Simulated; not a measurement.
Q: Coherent X-ray form factor from a spherical all-electron density. All-electron calculation, scalar-relativistic Kohn-Sham, BLYP, spin-polarised, spherical densities, point nucleus. Program: a radial shooting solver on a logarithmic mesh with Libxc functionals.

| sin(theta)/lambda (1/angstrom) | f0 (electrons) |
|---|---|
| 0.05 | 96.793 |
| 0.1 | 93.608 |
| 0.15 | 89.293 |
| 0.2 | 84.507 |
| 0.25 | 79.646 |
| 0.3 | 74.956 |
| 0.4 | 66.589 |
| 0.5 | 59.711 |
| 0.6 | 54.057 |
| 0.8 | 45.264 |
| 1 | 38.719 |
| 1.25 | 32.473 |
| 1.5 | 27.447 |
| 2 | 19.893 |

The species is in the configuration that NIST lists as its ground one. Which atom or ion scatters so?

A: The einsteinium ion Es+, [Rn] 5f11 7s1. Extrapolating in s^2 from the first two rows gives f0(0) = 97.9, near the electron count 98; among species with that count, the fall with angle is slower the higher Z, and the table is that of Z = 99; from so few rows the species is fixed only to a neighbour or two.

The calculation behind this took 0.53 s (wall time) on one thread (processor not recorded).
